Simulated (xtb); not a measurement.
xtb input:

```bash
xtb mol.xyz --gfn 1 --opt tight --chrg 0 --uhf 0
```
mol.xyz:
```
3

Li    -0.00000000    -0.00000000    -1.86756739
C      0.00000000     0.00000000     1.06166983
N     -0.00000000    -0.00000000    -0.10961669
```

**Question.** Which total energy does the run end on?

**Answer.** -5.58454 Eh (GFN1-xTB).
